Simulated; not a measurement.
# A basis-limit estimate, worked out

An elementary step of C₂H₆OSi, singlet (C₂H₆OSi (CC(=O)[SiH3]) → C₂H₆OSi (C=C(O)[SiH3]); bonds formed: H1–O5; bonds broken: H1–C2). “Start” is the structure reached by relaxing down from the saddle towards the reactants; PBE0-D4/def2-TZVP structures. The saddle:

```xyz
10
angstrom
H -0.9162 0.8853 -1.5895
C 0.2376 -0.0354 -1.4838
C -0.3105 0.2933 -0.2222
Si 0.0779 -0.4075 1.5010
O -1.1671 1.2336 -0.3766
H 0.6416 -1.0164 -1.7130
H 0.8374 0.7872 -1.8807
H 1.2012 0.3972 2.0433
H -1.1027 -0.3185 2.3919
H 0.5006 -1.8188 1.3296
```

Basis: def2-TZVPP and def2-QZVPP; cores frozen in the correlated methods.

Energies in eV:

| quantity | saddle | start |
| --- | --- | --- |
| Hartree–Fock, triple zeta (X = 3) | -12053.22246 | -12056.78591 |
| Hartree–Fock, quadruple zeta (X = 4) | -12053.65906 | -12057.22968 |
| MP2 correlation, X = 3 | -19.50582 | -18.72087 |
| MP2 correlation, X = 4 | -20.85534 | -20.05407 |
| CCSD(T) correlation, X = 3 | -21.28968 | -20.59894 |

Q: Work out the barrier at the basis limit: extrapolate Hartree–Fock as E(X) = E∞ + A exp(−7.88 √X) and the MP2 correlation as E(X) = E∞ + B X^−2.97 (the exponents that Neese and Valeev fitted for def2-TZVPP and QZVPP), then add CCSD(T) − MP2 in triple zeta.

A: Each step is linear, so take the differences first (saddle − start): Hartree–Fock 3.56345 (X = 3) and 3.57062 (X = 4); MP2 correlation -0.78495 and -0.80127; CCSD(T) correlation -0.69074.
Two points give E∞ = E(4) + w [E(4) − E(3)], with w = 1/(exp(7.88 (2 − √3)) − 1) = 0.1377 for Hartree–Fock and w = 1/((4/3)^2.97 − 1) = 0.7407 for the correlation.
Hartree–Fock: 3.57062 + 0.1377 × 0.00717 = 3.5716 eV.
MP2 correlation: -0.80127 + 0.7407 × (-0.01632) = -0.8134 eV.
CCSD(T) − MP2: -0.69074 − (-0.78495) = 0.0942 eV.
Sum: 3.5716 + (-0.8134) + 0.0942 = 2.8524 eV, or 65.78 kcal/mol. Plain CCSD(T) in triple zeta gives 2.8727 eV, so the larger basis shifts the result by -0.0203 eV.

The T1 diagnostic stays at or below 0.020.

For scale, one of the runs: CCSD(T)/def2-TZVPP, 219 basis functions, launched by `dft run in.yaml --threads 4 --pin off --events-out ev --progress --plain --max-ram 9574MiB`. Time: 42 s of wall clock on 4 CPU threads of an Arm Neoverse V2; the host was shared. Peak host memory: 3.4 GiB.
